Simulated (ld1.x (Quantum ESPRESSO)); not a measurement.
**How hard is this neodymium PAW potential?**

Nd, PAW, made with ld1.x (Quantum ESPRESSO) 7.5 (revPBE, scalar-relativistic). Core [Kr] 4d10 4f3, reference 5s2 5p6 5d1 6s2 6p0. Waves: 5s (bound): rcut 1.85, rcutus 1.95 bohr; 6s (bound): rcut 1.85, rcutus 1.95 bohr; 5p (bound): rcut 2.20, rcutus 2.75 bohr; 6p (bound, empty): rcut 2.20, rcutus 2.75 bohr; 5d (bound): rcut 3.15, rcutus 4.15 bohr; 5d channel at 1.1 Ry: rcut 3.15, rcutus 4.15 bohr. Local part: all-electron potential smoothed inside 3.05 bohr (lloc = -1). Core correction: a·sin(br)/r model core inside 1.35 bohr. Augmentation charge: GAUSS, radius 1.40 bohr.

The pseudo-atom Hamiltonian at the reference potential is diagonalised in spherical Bessel functions j_l(qr) that vanish at 20 bohr, with q² up to the cutoff. All-electron valence levels (Ry): 5s -3.2114, 6s -0.2811, 5p -1.8134, 6p -0.0976, 5d -0.2121.

Task: How do the lowest levels (Ry) of each channel move with the cutoff, and are there ghosts?

Result:

```csv
cutoff (Ry),s #1,s #2,s #3,p #1,p #2,p #3,d #1,d #2,f #1,Σ f·Δε (mRy)
8,-3.1833,-0.2791,-0.0044,-1.8061,-0.0807,0.0470,-0.2121,0.0375,0.0872,104.2
10,-3.2023,-0.2807,-0.0046,-1.8119,-0.0846,0.0453,-0.2121,0.0375,0.0872,27.8
12,-3.2089,-0.2810,-0.0047,-1.8130,-0.0895,0.0433,-0.2121,0.0375,0.0872,7.5
15,-3.2108,-0.2811,-0.0047,-1.8131,-0.0962,0.0406,-0.2121,0.0375,0.0872,2.9
18,-3.2113,-0.2811,-0.0047,-1.8133,-0.0973,0.0401,-0.2121,0.0375,0.0872,0.9
21,-3.2113,-0.2811,-0.0047,-1.8134,-0.0974,0.0400,-0.2121,0.0375,0.0872,0.5
25,-3.2113,-0.2811,-0.0047,-1.8134,-0.0975,0.0400,-0.2121,0.0375,0.0872,0.5
400,-3.2114,-0.2811,-0.0047,-1.8134,-0.0976,0.0400,-0.2121,0.0375,0.0872,0.0
```

Result: no extra level below or beside the all-electron valence levels (s, p, d, f tested); 10 mRy is reached at 12 Ry and 1 mRy at 18 Ry.

Test run stopped at test 3 of 7 (negative rho).

The calculation behind this took 3.1 s on one thread (processor not recorded).
